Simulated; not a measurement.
**Molecular dynamics of CH5GaS**

Input file:

```yaml
crystal:
  periodic: [false, false, false]
  atoms:
    - { symbol: Ga, position_ang: [-0.731124, -0.393561, 0.07983] }
    - { symbol: S, position_ang: [-0.108313, -1.471708, 1.98465] }
    - { symbol: C, position_ang: [0.434644, 1.047419, -0.597474] }
    - { symbol: H, position_ang: [1.498238, 0.843216, -0.366663] }
    - { symbol: H, position_ang: [-2.106966, -0.825586, -0.576293] }
    - { symbol: H, position_ang: [0.554102, -2.399077, 1.234615] }
    - { symbol: H, position_ang: [0.153975, 1.986877, -0.073398] }
    - { symbol: H, position_ang: [0.305545, 1.212521, -1.685266] }
basis:
  gaussian: { orbitals: def2-SVP }
hamiltonian:
  xc: pbe
  dispersion: d4
md:
  timestep: 0.5
  n_steps: 200
  ensemble: nve
  temperature: 300.0
  initial_velocities: maxwell_boltzmann
  seed: 4340
```

Command:

```bash
$ dft run input.yaml --threads 2 --pin off --max-ram 3072MiB --backend cpu --events-out ev --progress --plain --runs-dir out
```

It starts at the highest image of a converged band. Of that band: The profile has 2 maxima (images 3, 6) with wells between them (image 5): this band takes more than one step, which may be the mechanism or a detour left from its start path. A structure lower than the last end lies on the path between it and the top, so the climb from that side starts below the end, which may itself be a saddle point or a shallow side well. A vibrational analysis at the climbing image gives one clearly imaginary mode, 379i cm⁻¹: a first-order saddle point.

Output, in part (step lines, the closing report, with atoms numbered from 0):

```
md step     0: t =     0.00 fs  T =   300.0 K  F+E_penalty+E_count = -64307.41677503 eV  E_kin = 0.232668 eV  conserved = -64307.18410704 eV  (26 SCF iters)
md step     1: t =     0.50 fs  T =   294.7 K  F+E_penalty+E_count = -64307.41261892 eV  E_kin = 0.228540 eV  conserved = -64307.18407920 eV  (28 SCF iters)
md step     2: t =     1.00 fs  T =   279.3 K  F+E_penalty+E_count = -64307.40059131 eV  E_kin = 0.216622 eV  conserved = -64307.18396922 eV  (29 SCF iters)
md step     3: t =     1.50 fs  T =   256.2 K  F+E_penalty+E_count = -64307.38247994 eV  E_kin = 0.198681 eV  conserved = -64307.18379864 eV  (29 SCF iters)
md step     4: t =     2.00 fs  T =   228.8 K  F+E_penalty+E_count = -64307.36102922 eV  E_kin = 0.177431 eV  conserved = -64307.18359833 eV  (29 SCF iters)
md step     5: t =     2.50 fs  T =   201.2 K  F+E_penalty+E_count = -64307.33944087 eV  E_kin = 0.156036 eV  conserved = -64307.18340486 eV  (29 SCF iters)
md step     6: t =     3.00 fs  T =   177.3 K  F+E_penalty+E_count = -64307.32078787 eV  E_kin = 0.137533 eV  conserved = -64307.18325470 eV  (28 SCF iters)
md step     7: t =     3.50 fs  T =   160.2 K  F+E_penalty+E_count = -64307.30744214 eV  E_kin = 0.124265 eV  conserved = -64307.18317669 eV  (28 SCF iters)
[... lines left out ...]
Total energy: -64307.47563571 eV, -2363.2561404397 hartree
Atom 0 at    -0.716009    -0.364458     0.132941 Å, force    -1.065976    -0.397313    -1.245848 eV/Å
Atom 1 at    -0.130243    -1.565125     1.899195 Å, force    -0.381193    -0.472291     0.001361 eV/Å
Atom 2 at     0.433091     0.981611    -0.724195 Å, force    -0.342446     0.248126     0.348584 eV/Å
Atom 3 at     1.402682     0.542921    -0.992789 Å, force     0.332986    -0.073262    -0.012697 eV/Å
Atom 4 at    -2.116610    -0.753426    -0.700607 Å, force     0.746020     0.062035     0.625366 eV/Å
Atom 5 at     0.285898    -0.420566     2.452983 Å, force     0.511596     0.467375     0.394000 eV/Å
Atom 6 at     0.578955     1.838437    -0.043725 Å, force     0.251848     0.158190     0.056043 eV/Å
Atom 7 at    -0.075506     1.352833    -1.628662 Å, force    -0.052835     0.007140    -0.166809 eV/Å
Dipole moment:     0.168959     0.366570    -0.030127 e Å
```

The steps, from the saved trajectory:

```
time (fs)  T (K)  potential energy less start (eV)  conserved less start (meV/atom)
        0    300                             0.000                             0.00
        3    177                             0.096                             0.11
        6    175                             0.098                             0.05
        9    159                             0.110                             0.08
       12    135                             0.129                             0.07
       15    141                             0.124                             0.09
       18    196                             0.081                             0.03
       21    123                             0.138                             0.10
       24    187                             0.088                             0.05
       27    233                             0.052                             0.04
       30    150                             0.117                             0.09
       33    147                             0.119                             0.06
       36    146                             0.120                             0.06
       39    103                             0.154                             0.08
       42    134                             0.130                             0.08
       45    212                             0.068                             0.02
       48    133                             0.131                             0.11
       51    194                             0.083                             0.06
       54    256                             0.034                             0.06
       57    266                             0.027                             0.08
       60    327                            -0.020                             0.07
       63    383                            -0.064                             0.04
       66    338                            -0.029                             0.10
       69    437                            -0.106                             0.08
       72    584                            -0.220                             0.01
       75    522                            -0.172                             0.09
       78    507                            -0.161                             0.04
       81    460                            -0.124                             0.07
       84    440                            -0.108                             0.06
       87    452                            -0.117                             0.09
       90    480                            -0.140                             0.02
       93    382                            -0.063                             0.12
       96    453                            -0.118                             0.03
       99    413                            -0.087                             0.06
```

The run went to its last step. The conserved energy stayed within 0.12 meV per atom of its start (net change 0.068 meV per atom), so the integration is sound. The kinetic energy rose, since the run started high on the potential surface and went downhill. A run of 0.1 ps of so small a system gives no equilibrium averages. The orbitals stay closed-shell, which can raise the energy where a bond breaks towards radicals; this wasn't checked here.

The same pairs are bonded in the first frame and the last. Pairs count as bonded within 1.25 times the sum of covalent radii (0.12 Å more for H–H).

Last frame:

```xyz
8
Properties=species:S:1:pos:R:3
Ga -0.716 -0.364 0.133
S -0.130 -1.565 1.899
C 0.433 0.982 -0.724
H 1.403 0.543 -0.993
H -2.117 -0.753 -0.701
H 0.286 -0.421 2.453
H 0.579 1.838 -0.044
H -0.075 1.353 -1.629
```

Time of the run: 2.1 min on 2 threads of Intel(R) Xeon(R) 6975P-C (Granite Rapids), on a shared host, peak memory 0.15 GiB.
